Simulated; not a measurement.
CH6AlNSi can be A, `[AlH2][CH]1N[SiH2]1`, or B, `[AlH2]/[N]=C\[SiH3]`.

Program: an electronic-structure code. Geometries: PBE0-D4/def2-TZVP. ΔE: electronic, gas phase. CCSD(T)/CBS adds triple-zeta CCSD(T) − MP2 to the extrapolated MP2 energy (def2 sets, frozen cores). Functionals use def2-TZVPP. B3LYP here is the variant with VWN-RPA as its local correlation; programs differ in this.

Question: Which isomer does CCSD(T)/CBS put lower? Give the gap. (An estimate is asked.)

Answer: Computed: B, by 73.8 kJ/mol.

Question: Give E(B) − E(A) in kJ/mol with CCSD(T)/def2-TZVPP, B3LYP, LDA (SPW92), B3LYP-D4, PBE-D4, B2PLYP, HF/def2-TZVPP. (Estimate.)

Answer: the program gave: CCSD(T)/def2-TZVPP -80.1, B3LYP -96.0, LDA (SPW92) -50.9, B3LYP-D4 -93.5, PBE-D4 -69.0, B2PLYP -88.0, HF/def2-TZVPP -116.3. None reverses the order clearly.

Question: Does the order hold for the free energy at 298.15 K (harmonic terms from PBE0-D4)? (Best estimate.)

Answer: the program gave: Yes: G(B) − G(A) = -86.7 kJ/mol.

Largest T1 diagnostic: 0.015.

Leaving LDA and LC-ωPBE aside and taking each functional with its dispersion term where it has one, the values, not all of them listed here, spread over 38.0 kJ/mol, from BLYP-D4 to PBE-QIDH. LDA lies +19.5 kJ/mol from PBE without D4. In def2-TZVPP, CCSD(T) changes the Hartree–Fock value by +36.2 kJ/mol (the triples alone add +3.1 kJ/mol) and MP2 changes it by +48.6 kJ/mol.

Wall-clock times of runs on species here (10 atoms): BLYP-D4/def2-TZVPP single point (2 runs), 2.8 to 3 s each; PBE-D4/def2-TZVPP single point (2 runs), 3.5 to 3.7 s each; PBE0-D4/def2-TZVP relaxation (2 runs), 48 s to 1.7 min each; PBE0-D4/def2-TZVP vibrational analysis (2 runs), 2.8 to 2.9 min each. They ran on 2 threads of Arm Neoverse V1 or Arm Neoverse V2. The hosts were shared, so the times are rough. The program was a development build.
